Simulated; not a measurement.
Species: Os XXII. Configuration: [Kr] 4d10 4f9.

Calculated with a radial shooting solver on a logarithmic mesh with Libxc functionals: Dirac Kohn-Sham, BLYP, spin-unpolarised, spherical densities, finite nucleus; open shells fill j = l - 1/2 first; Fermi nuclear charge, rms radius 5.4126 fm.

Energy parts (hartree):
| part | energy |
|---|---|
| total | -17101.8832 |
| kinetic | 19423.1109 |
| electron-nucleus | -41683.2302 |
| Hartree | 5478.6000 |
| exchange-correlation | -320.3640 |

Orbitals (lengths in bohr, moments of r in powers of bohr; r(max) is where P^2 peaks; r(90%) holds 90 % of the orbital's charge):
| orbital | occ. | eigenvalue (hartree) | <1/r> | r(max) | r(90%) | <r> |
|---|---|---|---|---|---|---|
| 1s1/2 | 2 | -2730.992 | 90.41 | 0.01103 | 0.0323 | 0.01774 |
| 2s1/2 | 2 | -492.5271 | 22.09 | 0.06360 | 0.116 | 0.07426 |
| 2p1/2 | 2 | -472.5870 | 22.06 | 0.04709 | 0.102 | 0.06129 |
| 2p3/2 | 4 | -416.2901 | 18.32 | 0.05414 | 0.113 | 0.06949 |
| 3s1/2 | 2 | -130.5041 | 8.119 | 0.1790 | 0.284 | 0.1932 |
| 3p1/2 | 2 | -121.5641 | 8.035 | 0.1673 | 0.276 | 0.1833 |
| 3p3/2 | 4 | -109.2621 | 7.065 | 0.1817 | 0.297 | 0.1983 |
| 3d3/2 | 4 | -94.24840 | 6.959 | 0.1420 | 0.269 | 0.1732 |
| 3d5/2 | 6 | -91.58285 | 6.732 | 0.1460 | 0.275 | 0.1778 |
| 4s1/2 | 2 | -42.99537 | 3.496 | 0.4018 | 0.606 | 0.4235 |
| 4p1/2 | 2 | -39.20868 | 3.396 | 0.4001 | 0.616 | 0.4254 |
| 4p3/2 | 4 | -36.14365 | 3.069 | 0.4285 | 0.657 | 0.4552 |
| 4d3/2 | 4 | -29.89240 | 2.893 | 0.4204 | 0.679 | 0.4591 |
| 4d5/2 | 6 | -29.29769 | 2.818 | 0.4289 | 0.692 | 0.4683 |
| 4f5/2 | 6 | -21.32904 | 2.538 | 0.3792 | 0.726 | 0.4688 |
| 4f7/2 | 3 | -21.19272 | 2.512 | 0.3828 | 0.732 | 0.4730 |
| 5s1/2 | 0 | -19.79769 | 1.685 | 0.8182 | 1.17 | 0.8373 |
| 5p1/2 | 0 | -18.29455 | 1.615 | 0.8427 | 1.21 | 0.8649 |
| 5p3/2 | 0 | -17.40271 | 1.507 | 0.8914 | 1.28 | 0.9103 |

The highest occupied level is 4f7/2 at -576.68 eV. The density falls to 0.001 e/bohr^3 at r = 1.46 bohr. The electron density at the nucleus is 1.674e+06 e/bohr^3.

Time and hardware: the run behind this needed 0.12 s on one thread (processor not recorded).
